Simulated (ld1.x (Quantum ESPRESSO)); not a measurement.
Logarithmic derivatives: C (Z = 6), TM

```
Element                 : C (Z = 6)
Generator               : ld1.x (Quantum ESPRESSO) 7.5
Type                    : norm-conserving Troullier–Martins (Kleinman–Bylander form)
Functional              : LDA (PZ)
Relativity              : scalar-relativistic
Frozen core             : [He]
Valence charge          : 4
Reference configuration : 2s1 2p3
Partial waves           : 2s (bound): rc 1.35 bohr; 2p (bound): rc 2.35 bohr; 3d channel at -0.05 Ry: rc 2.35 bohr
Local potential         : the d channel
Core correction         : Bessel-smoothed model core, default radius (core density twice the valence density)
```

The phase is arctan(r·u′/u) with u = r·R(r), unwrapped; energies in Ry, scanned from -3 to 5 Ry. A pole is an energy at which the radial function vanishes at the test radius. The pseudo phase is shifted by a multiple of π to meet the all-electron one at the reference energy, and phase errors are pseudo minus all-electron; the curves can meet again beyond the range given. Levels narrower than the energy grid can be missing from the lists of poles.

**Question.** For each channel, where are the poles, and over which energies does the pseudopotential scatter like the atom?

**Answer.**

| channel | radius (bohr) | reference energy (Ry) | poles, all-electron | poles, pseudo | unbroken range about the reference energy with phases within 0.05 rad | phase error 1 Ry above the reference energy (rad) |
| --- | --- | --- | --- | --- | --- | --- |
| s | 2.56 | -1.04 | -0.66 | -0.66, 4.68 | below 1.3 | -0.002 |
| p | 2.56 | -0.43 | -0.00, 4.79 | 0.00 | below 1.3 | +0.009 |
| d | 2.56 | -0.05 | 3.22 | 3.28 | below 5.0 | +0.002 |

Phases in the s channel:

```
E (Ry)  all-electron  pseudo
 -3.00         1.305   1.305
 -2.76         1.286   1.286
 -2.52         1.262   1.262
 -2.28         1.229   1.229
 -2.04         1.181   1.181
 -1.80         1.100   1.099
 -1.56         0.929   0.928
 -1.32         0.369   0.368
 -1.08        -0.959  -0.959
 -0.84        -1.438  -1.438
 -0.60        -1.599  -1.600
 -0.36        -1.686  -1.687
 -0.12        -1.748  -1.750
  0.12        -1.803  -1.806
  0.36        -1.858  -1.862
  0.60        -1.921  -1.928
  0.84        -2.000  -2.013
  1.08        -2.110  -2.134
  1.32        -2.277  -2.325
  1.56        -2.554  -2.651
  1.80        -3.004  -3.169
  2.04        -3.542  -3.708
  2.28        -3.945  -4.062
  2.52        -4.186  -4.266
  2.76        -4.332  -4.391
  3.00        -4.428  -4.474
  3.24        -4.494  -4.534
  3.48        -4.544  -4.579
  3.72        -4.583  -4.614
  3.96        -4.614  -4.644
  4.20        -4.640  -4.670
  4.44        -4.663  -4.692
  4.68        -4.683  -4.713
  4.92        -4.700  -4.732
```

Run time: the run behind this took 0.69 s on one thread (processor not recorded).
